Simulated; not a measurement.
Reactions of C2H7NSe (`C[Se]CN`).

Calculated with an electronic-structure code (gas phase, PBE0-D4/def2-TZVP geometries, no zero-point term in ΔE). CCSD(T)/CBS is the MP2 limit (def2-TZVPP, def2-QZVPP) plus CCSD(T) − MP2 in def2-TZVPP, frozen cores. This one scheme is used for every species. Functionals use def2-TZVPP. def2 core potentials past Kr. For Se, Sn outer-core shells are correlated without core-valence functions, which leaves a few kJ/mol of doubt a bond. Scalar relativity is left out up to krypton. One conformer a species, not always the lowest.

```
                                                reaction  CCSD(T)/CBS(def2) (kcal/mol)
        `C[Se]CN` + `N[SiH2]N` → `CN[SiH2]N` + `NC[SeH]`                          13.3
         `C[Se]CN` + `FC(F)F` → `C[Se]C(F)(F)F` + CH₃NH₂                           6.6
             `C[Se]CN` + `CC=O` → `C[Se]C(C)=O` + CH₃NH₂                             ?
`C[Se]CN` + `C[CH2][SnH3]` → `CC[CH2][SnH3]` + `NC[SeH]`                           2.5
                    `C[Se]CN` + `BS` → `BSCN` + `C[SeH]`                           4.0
                     `C[Se]CN` + PH₃ → `C[Se]P` + CH₃NH₂                             ?
                `C[Se]CN` + `O=CO` → `NCOC=O` + `C[SeH]`                           5.0
```

Problem. Fill in the missing values. (An estimate is asked.)

Solution. Computed: `C[Se]CN` + `CC=O` → `C[Se]C(C)=O` + CH₃NH₂: -6.2 kcal/mol; `C[Se]CN` + PH₃ → `C[Se]P` + CH₃NH₂: -10.9 kcal/mol.

Largest T1 diagnostic: 0.016, for `O=CO`.

Wall times of runs on species here (4 to 14 atoms): PBE0-D4/def2-TZVPP single point (18 runs), 0.55 to 3.8 s each on 2 to 4 threads; CCSD(T)/def2-TZVPP single point (18 runs), 1 s to 6 min each on 2 to 4 threads, plus one NVIDIA H100 GPU for one of the runs. They ran on various AMD EPYC and Arm Neoverse processors (where recorded). Some hosts and some GPUs were shared with other jobs. The program was a development build.
